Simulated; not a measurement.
Computed order of ionisation of lawrencium. At each step one electron was removed from each of the four highest sub-shells of the ion before, moves of one valence electron (up to charge 6) and the configuration listed by NIST were tried, and the lowest configuration was kept. Level of theory: scalar-relativistic Kohn-Sham, PBEsol, spin-polarised, spherical densities, finite nucleus; Fermi nuclear charge, rms radius of each element as measured or else 0.836 A^(1/3) + 0.57 fm (a radial shooting solver on a logarithmic mesh with Libxc functionals). Open shells are filled with parallel spins first.

| species | lowest configuration found | NIST configuration | margin to the next tried (eV) | IE (eV) | NIST IE (eV) | kind |
|---|---|---|---|---|---|---|
| Lr | [Rn] 5f14 6d1 7s2 | [Rn] 5f14 7s2 7p1 lies 0.629 eV higher | 0.629 | 4.641 | 4.96 | exp. |
| Lr+ | [Rn] 5f14 7s2 | same | 2.761 | 14.541 | 14.54 | theory |
| Lr2+ | [Rn] 5f14 7s1 | same | 2.835 | 21.991 | 21.80 | theory |
| Lr3+ | [Rn] 5f14 | same | 14.376 | 46.177 | 43.6 | semi-emp. |
| Lr4+ | [Rn] 5f13 | same | 16.011 | 64.068 | 56 | theory |
| Lr5+ | [Rn] 5f12 | same | 13.415 | 83.112 | 80 | theory |
| Lr6+ | [Rn] 5f11 | same | 10.493 | 103.18 | 96 | theory |
| Lr7+ | [Rn] 5f10 | same | 7.286 | 124.17 | 121 | theory |
| Lr8+ | [Rn] 5f9 | same | 3.826 | 146.00 | 143 | theory |
| Lr9+ | [Rn] 5f8 | same | 0.142 | 164.87 | 165 | theory |
| Lr10+ | [Hg] 5f8 6p5 | [Rn] 5f7 lies 3.742 eV higher | 3.742 | 181.51 | 197 | theory |
| Lr11+ | [Hg] 5f8 6p4 | differs (not computed) | 6.373 | 198.18 | 216 | theory |
| Lr12+ | [Hg] 5f8 6p3 | differs (not computed) | 9.324 | 222.55 | 244 | theory |
| Lr13+ | [Hg] 5f8 6p2 | differs (not computed) | 4.840 | 240.57 | 269 | theory |

Reference values: NIST Atomic Spectra Database (exp. = measured, semi-emp. = semi-empirical, theory = theoretical value adopted there). Open shells are spherical and high-spin; term and fine-structure splittings are not resolved. Spin-orbit splitting is averaged out at the scalar-relativistic level.

Beside tabulated values, note that scalar-relativistic runs lack spin-orbit coupling.

Time and hardware: 15 timed runs behind this needed 0.79 to 1.1 s of wall time each (median 0.98 s), on one thread (processor not recorded).
